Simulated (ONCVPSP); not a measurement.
Building the ONCV potential for Rh (Z = 45) (PBE, scalar-relativistic).

| Quantity | Value |
| --- | --- |
| Element | Rh |
| Generator | ONCVPSP 4.0.1 |
| Type | optimised norm-conserving Vanderbilt (ONCV) |
| Functional | PBE |
| Relativity | scalar-relativistic |
| Frozen core | [Kr] |
| Valence charge | 9 |
| Reference configuration | 4d7 5s2 |
| Partial waves | 5s: rc 2.60 bohr, ncon 4, nbas 6, qcut 2.3 1/bohr, 2 projectors, debl 0.9 Ha; p scattering state at 0.24 Ha: rc 2.25 bohr, ncon 4, nbas 8, qcut 4 1/bohr, 3 projectors, debl 2.7 Ha; 4d: rc 1.70 bohr, ncon 4, nbas 9, qcut 8.5 1/bohr, 2 projectors, debl 0.5 Ha |
| Local potential | polynomial inside 1.50 bohr (lpopt 5, dvloc0 0 Ha) |
| Core correction | Teter function, fcfact 4.75, rcfact 1.3 |

All-electron outer shells of the reference configuration (PBE, scalar-relativistic, ld1.x):

| shell | level (eV) | outermost node (bohr) | outermost maximum (bohr) |
| --- | --- | --- | --- |
| 4p | -53.87 | 0.47 | 0.94 |
| 4d | -8.68 | 0.46 | 1.13 |
| 5s | -5.32 | 1.18 | 2.54 |

Problem. Is a potential produced?

Solution. No. ONCVPSP 4.0.1 stopped with "test_data: must have ncon+3 <= nbas <= ncon+5, l= 0": the input breaks a rule of the program on the basis size: nbas must lie between ncon + 3 and ncon + 5.

Time and hardware: the ONCVPSP run behind this lasted 0.01 s of wall time on one thread (processor not recorded).
